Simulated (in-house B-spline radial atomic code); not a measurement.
**Removing one electron from Rg81+**

Closed shell [Ar] 3d10 4s2. Computed with a B-spline radial code for spherical atoms: Koopmans values of Dirac-Hartree-Fock plus a diagonal self-energy, in second order or with its direct term screened (direct RPA, with the hole-particle interaction, or full time-dependent Hartree-Fock), linearised in energy; no-pair Dirac-Coulomb Hamiltonian, finite nucleus. Shifts add to the Koopmans value (the ΔSCF shift is orbital relaxation alone); the final value takes TDHF screening with Breit and QED.

The configuration is carried over from the isoelectronic series.

Command:
```bash
python run_mb.py task.json out
```
Settings (nuclear radius in fm, box in bohr, cutoff in hartree):
```
basis_form          2
Z                   111
core_configuration  [Ar] 3d10 4s2
rms_radius          6.05221
mass_number         282
speed_of_light      137.036
box_radius          1.822
lmax                7
intervals           54
virtual_cutoff      49284.0
```

Run time, properties included: 18 s on 1 thread of Intel(R) Xeon(R) 6975P-C, with other jobs on the host.

Energies in eV:

```tsv
subshell	Koopmans	ΔSCF shift	second order	direct RPA	hole-particle	TDHF	Breit + QED	final
4s1/2	7871.71	-0.462	?	?	?	?	?	?
```

Problem. What does the self-energy do to 4s1/2?

Solution. It shifts the removal energy by 3.452 eV in second order, 3.002 with direct RPA, 3.225 with the hole-particle term and 3.267 with TDHF screening (quasi-particle weight 0.998); Breit and QED add -19.479 eV. The final value is 7855.49 eV.
